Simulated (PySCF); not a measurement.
**Cost of excited-state runs on `[SeH]C1CC1`, C3H6Se**

Molfile (atoms numbered from 1):
```
C3H6Se
     RDKit          3D

 10 10  0  0  0  0  0  0  0  0999 V2000
    1.6586   -1.1951   -0.7457 Se  0  0  0  0  0  2  0  0  0  0  0  0
    0.2642   -0.4257    0.3763 C   0  0  0  0  0  0  0  0  0  0  0  0
   -1.1083   -0.2698   -0.1986 C   0  0  0  0  0  0  0  0  0  0  0  0
   -0.2686    0.9379    0.0676 C   0  0  0  0  0  0  0  0  0  0  0  0
    2.7098   -0.3250   -0.2585 H   0  0  0  0  0  0  0  0  0  0  0  0
    0.3586   -0.7342    1.4102 H   0  0  0  0  0  0  0  0  0  0  0  0
   -1.9545   -0.4727    0.4407 H   0  0  0  0  0  0  0  0  0  0  0  0
   -1.2640   -0.5550   -1.2293 H   0  0  0  0  0  0  0  0  0  0  0  0
    0.1370    1.4649   -0.7832 H   0  0  0  0  0  0  0  0  0  0  0  0
   -0.5239    1.5793    0.8980 H   0  0  0  0  0  0  0  0  0  0  0  0
  1  2  1  0
  2  3  1  0
  3  4  1  0
  4  2  1  0
  1  5  1  0
  2  6  1  0
  3  7  1  0
  3  8  1  0
  4  9  1  0
  4 10  1  0
M  END
```

PySCF with density fitting, on 1 thread of an Intel Xeon 6975P-C, shared host. Command: `OMP_NUM_THREADS=1 python excited_run.py task.json out`

(1) How long does each of these runs take, and how much memory?
- magnetisability and related constants, B97-2/pcSseg-1; isotopologues
- magnetisability and related constants, KT3/ANO-RCC-VDZP; guess atom
- magnetisability and related constants, KT3/pcSseg-1; guess vsap

Results:

(1) 
```tsv
run	level	basis functions	wall time	peak memory (GiB)
magnetisability and related constants	B97-2/pcSseg-1	122	12 s	0.62
magnetisability and related constants	KT3/ANO-RCC-VDZP	99	44 s	0.53
magnetisability and related constants	KT3/pcSseg-1	122	17 s	0.52
```
Times from a shared host are rough.
